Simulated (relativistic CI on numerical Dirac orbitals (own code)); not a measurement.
**Energy levels of At LI**

Calculated at this level of theory: Dirac-Coulomb-Breit CI, separate exchange-only KLI orbitals for each configuration, a model potential for QED, unscaled Slater integrals (own radial code, finite nucleus).

Configuration list (outside the closed core [Ar] 3d10): 4s²4p⁵, 4s4p⁶, 4s²4p⁴4d, 4s²4p⁴4f, 4s4p⁵4d, 4s4p⁵4f, 4p⁶4d, 4s²4p³4d4f, 4s4p⁴4d², 4p⁶4f, 4s4p⁴4f², 4p⁵4d4f, 4s²4p⁴5s, 4p⁶5s, 4s²4p⁴5p, 4s²4p³4f5s, 4s4p⁴4d5s, 4s²4p⁴5d, 4s4p⁵5s, 4s²4p⁴5f, 4s4p⁵5p, 4s²4p⁴5g, 4s4p⁵5d, 4p⁵4f5s, 4s4p⁵5f, 4s²4p⁴6s, 4s4p⁵5g, 4s²4p³4d², 4s²4p²4d³, 4s²4p²4d²4f, 4s4p³4d³, 4s4p³4d²4f, 4s²4p²4d²5s, 4p⁵4d², 4p⁴4d³, 4p⁴4d²4f, 4p⁴4d²5s, 4p⁵4d5s, 4p⁴4d4f5s, 4p⁴4d5s², 4s²4p³5s², 4s²4p²4d5s², 4s²4p²4f5s², 4s4p³4d5s², 4s4p³4f5s². Double excitations out of closed p, d and f shells are left out; levels of such configurations are missing from the list, as are those of other unlisted configurations, and high levels can miss mixing partners. These lack a partner that the ground configuration has and come out too high: 4s²4p⁴5p, 4s²4p⁴5d, 4s4p⁵5s, 4s²4p⁴5f, 4s4p⁵5p.

The lowest level is 4s²4p⁵ ²P°3/2, with 99 % of that term; Hund's rules for 4s²4p⁵ give ²P° with J = 3/2, in agreement.

| No. | Configuration | Term | J | E (eV) | % | Landé g | jj configuration (%) |
| --- | --- | --- | --- | --- | --- | --- | --- |
| 1 | 4s²4p⁵ | ²P° | 3/2 | 0.000 | 99 | 1.327 | 4p3/2^3 (99) |
| 2 | 4p⁴(3P)4d | ⁴D | 3/2 | 189.095 | 35 | 1.178 | 4p3/2^2 4d3/2 (99) |
| 3 | 4p⁴(3P)4d | ⁴D | 5/2 | 192.732 | 38 | 1.185 | 4p3/2^2 4d3/2 (96) |
| 4 | 4p⁴(3P)4d | ⁴P | 1/2 | 193.006 | 49 | 1.699 | 4p3/2^2 4d3/2 (97) |
| 5 | 4p⁴(3P)4d | ²F | 7/2 | 195.170 | 35 | 1.111 | 4p3/2^2 4d3/2 (99) |
| 6 | 4s²4p⁵ | ²P° | 1/2 | 196.637 | 99 | 0.656 | 4p1/2 4p3/2^4 (99) |
| 7 | 4p⁴(1S)4d | ²D | 3/2 | 205.618 | 64 | 0.840 | 4p3/2^2 4d3/2 (97) |
| 8 | 4p⁴(1D)4d | ²F | 7/2 | 231.184 | 48 | 1.249 | 4p3/2^2 4d5/2 (99) |
| 9 | 4p⁴(3P)4d | ⁴F | 9/2 | 232.579 | 68 | 1.257 | 4p3/2^2 4d5/2 (99) |
| 10 | 4p⁴(3P)4d | ²P | 1/2 | 236.222 | 56 | 1.211 | 4p3/2^2 4d5/2 (95) |
| 11 | 4p⁴(1S)4d | ²D | 5/2 | 248.663 | 54 | 1.211 | 4p3/2^2 4d5/2 (99) |
| 12 | 4p⁴(3P)4d | ²P | 3/2 | 255.000 | 38 | 1.196 | 4p3/2^2 4d5/2 (96) |
| 13 | 4p⁴(3P)4d | ²D | 5/2 | 259.046 | 53 | 1.173 | 4p3/2^2 4d5/2 (93) |
| 14 | 4s4p⁶ | ²S | 1/2 | 335.088 | 84 | 2.000 | 4s (84) |
| 15 | 4p⁴(3P)4d | ⁴D | 1/2 | 379.114 | 80 | 0.188 | 4p1/2 4p3/2^3 4d3/2 (97) |
| 16 | 4p⁴(3P)4d | ⁴D | 3/2 | 385.347 | 32 | 0.942 | 4p1/2 4p3/2^3 4d3/2 (96) |
| 17 | 4p³(2P°)4d²(3F) | ⁴F° | 3/2 | 387.199 | 29 | 0.881 | 4p3/2 4d3/2^2 (98) |
| 18 | 4p⁴(3P)4d | ⁴F | 5/2 | 389.984 | 48 | 0.984 | 4p1/2 4p3/2^3 4d3/2 (99) |
| 19 | 4p³(2P°)4d²(3F) | ⁴D° | 1/2 | 391.006 | 47 | 0.189 | 4p3/2 4d3/2^2 (97) |
| 20 | 4p³(2P°)4d²(3F) | ⁴F° | 5/2 | 391.058 | 24 | 0.987 | 4p3/2 4d3/2^2 (95) |
| 21 | 4p⁴(1D)4d | ²G | 7/2 | 391.274 | 59 | 1.003 | 4p1/2 4p3/2^3 4d3/2 (99) |
| 22 | 4p³(2P°)4d²(3F) | ²G° | 7/2 | 392.678 | 23 | 1.053 | 4p3/2 4d3/2^2 (96) |
| 23 | 4p³(2P°)4d²(1S) | ²P° | 3/2 | 403.517 | 19 | 1.410 | 4p3/2 4d3/2^2 (94) |
| 24 | 4p⁴(3P)4d | ²D | 5/2 | 411.988 | 50 | 1.134 | 4p1/2 4p3/2^3 4d3/2 (96) |
| 25 | 4p⁴(1D)4d | ²P | 3/2 | 412.539 | 45 | 1.235 | 4p1/2 4p3/2^3 4d3/2 (95) |
| 26 | 4p⁴(1D)4d | ²S | 1/2 | 413.558 | 34 | 1.768 | 4p1/2 4p3/2^3 4d3/2 (87) |
| 27 | 4p⁴(3P)4d | ⁴D | 7/2 | 423.986 | 44 | 1.300 | 4p1/2 4p3/2^3 4d5/2 (99) |
| 28 | 4p³(2P°)4d²(3F) | ⁴G° | 9/2 | 428.825 | 32 | 1.184 | 4p3/2 4d3/2 4d5/2 (98) |
| 29 | 4p⁴(3P)4d | ²P | 3/2 | 428.989 | 49 | 1.283 | 4p1/2 4p3/2^3 4d5/2 (98) |
| 30 | 4s²4p³4d² | ²F° | 7/2 | 430.353 | 23 | 1.193 | 4p3/2 4d3/2 4d5/2 (96) |
| 31 | 4p⁴(3P)4d | ²F | 5/2 | 431.602 | 46 | 1.132 | 4p1/2 4p3/2^3 4d5/2 (99) |
| 32 | 4p⁴(1D)4d | ²G | 9/2 | 431.821 | 67 | 1.175 | 4p1/2 4p3/2^3 4d5/2 (99) |
| 33 | 4p⁴(1D)4d | ²D | 5/2 | 435.264 | 52 | 1.255 | 4p1/2 4p3/2^3 4d5/2 (98) |
| 34 | 4p³(2P°)4d²(3F) | ⁴D° | 3/2 | 435.471 | 33 | 1.155 | 4p3/2 4d3/2 4d5/2 (93) |
| 35 | 4p³(2D°)4d²(3P) | ⁴P° | 1/2 | 435.502 | 45 | 1.723 | 4p3/2 4d3/2 4d5/2 (95) |
| 36 | 4p³(2P°)4d²(3P) | ⁴D° | 5/2 | 435.601 | 27 | 1.402 | 4p3/2 4d3/2 4d5/2 (97) |
| 37 | 4p³(2P°)4d²(3F) | ²F° | 5/2 | 435.988 | 24 | 1.105 | 4p3/2 4d3/2 4d5/2 (93) |
| 38 | 4p³(2P°)4d²(1G) | ²H° | 11/2 | 437.672 | 36 | 1.163 | 4p3/2 4d3/2 4d5/2 (94) |
| 39 | 4p³(2P°)4d²(1G) | ²F° | 7/2 | 438.873 | 29 | 1.131 | 4p3/2 4d3/2 4d5/2 (91) |
| 40 | 4p⁴(1D)4d | ²F | 7/2 | 440.342 | 74 | 1.145 | 4p1/2 4p3/2^3 4d5/2 (99) |
| 41 | 4p³(2P°)4d²(1G) | ²G° | 9/2 | 444.434 | 27 | 1.068 | 4p3/2 4d3/2 4d5/2 (69) |
| 42 | 4p³(2P°)4d²(3F) | ²G° | 7/2 | 446.101 | 18 | 1.116 | 4p3/2 4d3/2 4d5/2 (82) |
| 43 | 4p³(2P°)4d²(3P) | ²D° | 5/2 | 448.403 | 23 | 1.122 | 4p3/2 4d3/2 4d5/2 (89) |
| 44 | 4p³(2P°)4d²(3P) | ²P° | 3/2 | 450.962 | 24 | 1.171 | 4p3/2 4d3/2 4d5/2 (93) |
| 45 | 4p³(2P°)4d²(1G) | ²F° | 5/2 | 453.774 | 31 | 0.993 | 4p3/2 4d3/2 4d5/2 (82) |
| 46 | 4p³(2D°)4d²(3P) | ⁴F° | 3/2 | 454.980 | 23 | 1.103 | 4p3/2 4d3/2 4d5/2 (87) |
| 47 | 4p³(2P°)4d²(3P) | ²P° | 1/2 | 457.454 | 36 | 0.649 | 4p3/2 4d3/2 4d5/2 (76) |
| 48 | 4p⁴(3P)4d | ²D | 3/2 | 458.388 | 65 | 0.864 | 4p1/2 4p3/2^3 4d5/2 (92) |
| 49 | 4p⁴(1D)4f | ²F° | 5/2 | 463.774 | 40 | 0.995 | 4p3/2^2 4f5/2 (87) |
| 50 | 4p⁴(3P)4d | ²P | 1/2 | 464.101 | 66 | 1.094 | 4p1/2 4p3/2^3 4d5/2 (92) |
| 51 | 4p⁴(1D)4f | ²D° | 3/2 | 466.659 | 36 | 0.879 | 4p3/2^2 4f5/2 (83) |
| 52 | 4p⁴(3P)4f | ⁴F° | 7/2 | 469.916 | 44 | 1.156 | 4p3/2^2 4f5/2 (56) |
| 53 | 4p⁴(3P)4f | ⁴G° | 11/2 | 470.554 | 32 | 1.216 | 4p3/2 4d5/2^2 (52) |
| 54 | 4p⁴(3P)4f | ⁴D° | 1/2 | 471.296 | 51 | 0.307 | 4p3/2^2 4f5/2 (77) |
| 55 | 4s²4p³4d² | ²D° | 5/2 | 473.891 | 18 | 1.223 | 4p3/2 4d5/2^2 (63) |
| 56 | 4p⁴(3P)4f | ⁴F° | 9/2 | 475.832 | 38 | 1.220 | 4p3/2^2 4f7/2 (82) |
| 57 | 4s²4p³4d² | ⁴D° | 7/2 | 478.872 | 21 | 1.199 | 4p3/2 4d5/2^2 (68) |
| 58 | 4p⁴(3P)4f | ²G° | 9/2 | 481.622 | 23 | 1.103 | 4p3/2^2 4f5/2 (60) |
| 59 | 4p⁴(3P)4f | ²D° | 3/2 | 482.963 | 42 | 1.066 | 4p3/2^2 4f7/2 (89) |
| 60 | 4p⁴(1S)4f | ²F° | 5/2 | 484.413 | 40 | 1.004 | 4p3/2^2 4f5/2 (61) |
| 61 | 4p⁴(3P)4f | ²F° | 7/2 | 484.524 | 31 | 1.168 | 4p3/2^2 4f7/2 (50) |
| 62 | 4p⁴(3P)4f | ⁴G° | 11/2 | 489.773 | 34 | 1.194 | 4p3/2^2 4f7/2 (51) |
| 63 | 4p³(2P°)4d²(3F) | ⁴F° | 9/2 | 491.573 | 25 | 1.174 | 4p3/2 4d5/2^2 (73) |
| 64 | 4p³(2P°)4d²(1D) | ²P° | 1/2 | 494.739 | 45 | 0.846 | 4p3/2 4d5/2^2 (90) |
| 65 | 4p⁴(3P)4f | ²D° | 5/2 | 496.621 | 20 | 1.121 | 4p3/2 4d5/2^2 (45) |
| 66 | 4p⁴(1S)4f | ²F° | 7/2 | 498.264 | 45 | 1.157 | 4p3/2^2 4f7/2 (75) |
| 67 | 4p³(2P°)4d²(1S) | ²P° | 3/2 | 503.123 | 31 | 1.301 | 4p3/2 4d5/2^2 (94) |
| 68 | 4p³(2P°)4d²(1G) | ²F° | 5/2 | 509.026 | 19 | 1.078 | 4p3/2 4d5/2^2 (67) |
| 69 | 4s4p⁵4d | ⁴P° | 1/2 | 512.931 | 82 | 2.429 | 4s 4p3/2^3 4d3/2 (87) |
| 70 | 4s²4p³4d² | ²F° | 7/2 | 513.598 | 17 | 1.113 | 4p3/2 4d5/2^2 (62) |

Energies count from the lowest computed level; ° marks odd parity. Percentages are summed over parent terms; the parents shown are those of the largest component, closed shells are left out there. Filled j subshells are mostly left out of the jj labels.

The mean weight of the leading LS term, summed over parents, in these 70 levels is 42 %, and that of the leading jj configuration (from the same eigenvectors) 87 %, so jj coupling describes them better and the LS labels are nominal.

At this charge energies of transitions that change n are usually good to better than 1 %, and those within a shell (Δn = 0) to a few per cent.

LS names give the leading component of a level, which can be under half, so a name can repeat, a term be missing and a line seem to break the LS rules.

Timing: the calculation behind this took 18 s on one thread of AMD EPYC 7R43 (Zen 3). The host was shared with other jobs.
